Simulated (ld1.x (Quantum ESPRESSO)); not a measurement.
**Pseudopotential generation for francium: PAW, PBE, scalar-relativistic.**

ld1.x (Quantum ESPRESSO) 7.5 was run on this input:

```
&input
   title='Fr', zed=87., rel=1, dft='PBE', iswitch=3,
   config='[Rn] 6d-2 7s1 7p0',
   nld=3, rlderiv=4.30, eminld=-2.0, emaxld=5.0, deld=0.02
 /
 &inputp
   pseudotype=3, lpaw=.true., tm=.true., lloc=-1, rcloc=2.80,
   nlcc=.false.,
   which_augfun='BESSEL', rmatch_augfun=2.50,
   file_pseudopw='Fr.UPF', file_wfcaegen='ae.wfc', file_wfcncgen='nc.wfc', file_beta='beta', file_chi='chi', file_wfcusgen='us.wfc'
 /
5
7S  1  0   1.00   0.00  2.90  3.95  0.0
7S  1  0   0.00   1.00  2.90  3.95  0.0
7P  2  1   0.00   0.00  3.55  3.80  0.0
7P  2  1   0.00   2.25  3.55  3.80  0.0
6D  3  2  -2.00   0.05  2.95  3.60  0.0
 &test
   configts(1)='7s1 7p0'
 /
```

Command:

```bash
ld1.x < Fr.in > Fr.out
```

Resulting log (shortened: banner, matrices, multipoles, cross overlaps and the repeated all-electron block are left out):

```
[... start of the log left out ...]
     s(5D/5D) =  1.000000  <r> =   1.0341  <r2> =    1.2213  r(max) =   0.9018
     s(4F/4F) =  1.000000  <r> =   0.3972  <r2> =    0.1863  r(max) =   0.3156
     s(6P/6P) =  1.000000  <r> =   2.2592  <r2> =    5.7989  r(max) =   1.9330
     s(7S/7S) =  1.000000  <r> =   5.5138  <r2> =   34.7146  r(max) =   4.5795
     s(7P/7P) =  1.000000  <r> =   8.5605  <r2> =   84.0923  r(max) =   7.0048

     ------------------------ End of All-electron run ------------------------

     --------------------- Generating PAW atomic setup --------------------

      Generating local potential from pseudized AE potential:
      Matching radius rcloc =   2.8000

      Local pseudo, rcloc= 2.813 Estimated cut-off energy=     3.19 Ry

      Computing core charge for PAW:

       r > 3.94 : true rho core
       r < 3.94 : rho core = a sin(br)/r    a=   0.26  b=   0.70

      Integrated core pseudo-charge :   1.79
      Wfc-us  7S rcutus= 3.991  Estimated cut-off energy=     7.60 Ry
      Wfc-us  7S rcutus= 3.991  Estimated cut-off energy=     4.54 Ry
      Wfc-us  7P rcutus= 3.797  Estimated cut-off energy=    11.12 Ry
      Wfc-us  7P rcutus= 3.797  Estimated cut-off energy=     7.53 Ry
      Wfc-us  6D rcutus= 3.611  Estimated cut-off energy=     8.53 Ry

     Required augmentation: BESSEL   radius:    2.500000
     Suggested rho cutoff for augmentation:  15.72 Ry

 %%%%%%%%%%%%%%%%%%%%%%%%%%%%%%%%%%%%%%%%%%%%%%%%%%%%%%%%%%%%%%%%%%%%%%%%%%%%%%
     Error in routine new_paw_hamiltonian (1):
     negative rho
 %%%%%%%%%%%%%%%%%%%%%%%%%%%%%%%%%%%%%%%%%%%%%%%%%%%%%%%%%%%%%%%%%%%%%%%%%%%%%%

     stopping ...
```

The run stopped because the spherical valence density built from the smooth waves and the augmentation charge turned negative at some radius.

The run took about 0.16 s on one core of a shared server CPU.
